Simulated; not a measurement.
Results of a calculation; reference values are marked as such.
Mn2+, configuration [Ar] 3d5. Level of theory: scalar-relativistic Kohn-Sham, LDA (Slater exchange, Perdew-Wang correlation), spin-polarised, spherical densities, finite nucleus; open shells are filled with parallel spins first; Fermi nuclear charge, rms radius 3.7057 fm (a radial shooting solver on a logarithmic mesh with Libxc functionals).

Normalised radial functions P(r) = r R(r), r in bohr:

```
   r/bohr * 3s down, o 3p down, + 3d up (the largest magnitude, 1.2, reaches the edge; | marks zero, & curves that meet)
 0.002911                             & *
 0.003283                             & *
 0.003731                             & *
 0.004207                             & *
 0.004743                             &  *
  0.00539                             &  *
 0.006078                             &  *
 0.006853                             &   *
 0.007788                             &   *
 0.008781                             &    *
 0.009981                             &    *
  0.01125                             &    *
  0.01269                             +o    *
  0.01442                             +o    *
  0.01626                             +o     *
  0.01833                             +o     *
  0.02083                             +o      *
  0.02349                             + o     *
  0.02649                             + o     *
   0.0301                             + o     *
  0.03394                             +  o    *
  0.03827                             +   o   *
  0.04349                             +   o  *
  0.04904                             +    o*
  0.05529                             +    *o
  0.06284                             +   *  o
  0.07085                             |+*     o
  0.07989                             *+       o
   0.0908                          *  |+        o
   0.1024                        *    |+         o
   0.1164                     *       | +         o
   0.1312                   *         | +          o
   0.1479                 *           |  +         o
   0.1681               *             |   +        o
   0.1895               *             |    +      o
   0.2137               *             |     +   o
   0.2429                 *           |       &
   0.2739                    *        |   o    +
   0.3088                        *    o          +
   0.3509                         o   |*           +
   0.3957                    o        |      *       +
   0.4461               o             |            *  +
   0.5071           o                 |                 +*
   0.5717       o                     |                  +   *
   0.6446     o                       |                   +     *
   0.7326    o                        |                    +     *
    0.826    o                        |                   +     *
   0.9314      o                      |                   +   *
    1.059        o                    |                  +*
    1.193           o                 |                &
    1.356               o             |           *   +
    1.529                  o          |        *    +
    1.724                     o       |     *     +
     1.96                        o    |   *     +
     2.21                          o  | *     +
    2.491                           o |*    +
    2.832                            o*   +
    3.193                             &  +
      3.6                             & +
    4.091                             &+
    4.613                             &+
```

3s down: eigenvalue -99.778 eV, 2 radial nodes at r = 0.0796, 0.343 bohr, <r> = 0.857 bohr, 90 % of the charge inside 1.29 bohr. 3p down: eigenvalue -68.959 eV, 1 radial node at r = 0.312 bohr, <r> = 0.910 bohr, 90 % of the charge inside 1.41 bohr. 3d up: eigenvalue -26.069 eV, 0 radial nodes, <r> = 1.13 bohr, 90 % of the charge inside 1.94 bohr.

Run time: the run behind this took 0.1 s of wall time on one thread (processor not recorded).
